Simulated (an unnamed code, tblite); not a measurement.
Removing and adding an electron: `c1c[se]c(-c2ccc(-c3ccc(-c4ccc(-c5ccc(-c6ccc(-c7ccc(-c8ccc[se]8)[se]7)[se]6)[se]5)[se]4)[se]3)[se]2)c1`. Charge 0, multiplicity 1. Geometry: r2SCAN-D4/def2-SVP. The unnamed code, gas phase; energy differences of separate SCF runs; the oxidised species was run as a doublet alone; the reduced species was run as a doublet alone.

The xTB rows come from tblite. Single mean-field runs in def2-SVP are fitted with def2-universal-jkfit.

```json
{"level": "GFN1-xTB", "−HOMO (eV)": "9.84", "vertical IE (eV)": "11.04", "−LUMO (eV)": "8.60", "vertical EA (eV)": "7.39", "HOMO–LUMO gap (eV)": "1.24", "IE − EA (eV)": "3.65"}
{"level": "GFN2-xTB", "−HOMO (eV)": "9.53", "vertical IE (eV)": "10.68", "−LUMO (eV)": "8.36", "vertical EA (eV)": "7.25", "HOMO–LUMO gap (eV)": "1.17", "IE − EA (eV)": "3.43"}
{"level": "PBE-D4/def2-SVP", "−HOMO (eV)": "4.31", "vertical IE (eV)": "5.50", "−LUMO (eV)": "3.10", "vertical EA (eV)": "2.00", "HOMO–LUMO gap (eV)": "1.21", "IE − EA (eV)": "3.50"}
{"level": "PBE0-D4/def2-SVP", "−HOMO (eV)": "5.02", "vertical IE (eV)": "5.84", "−LUMO (eV)": "2.69", "vertical EA (eV)": "1.95", "HOMO–LUMO gap (eV)": "2.33", "IE − EA (eV)": "3.89"}
```

   Raw xTB energy differences between charge states are shifted by several eV; the methods need an empirical correction for them. Sets without diffuse functions give affinities that are too small.

Hardware: 12 runs behind this (inputs of 58 atoms), on 1 to 4 threads of AMD EPYC 7R13, plus one NVIDIA H100 GPU for 6 of the runs. The unnamed code was a development build.
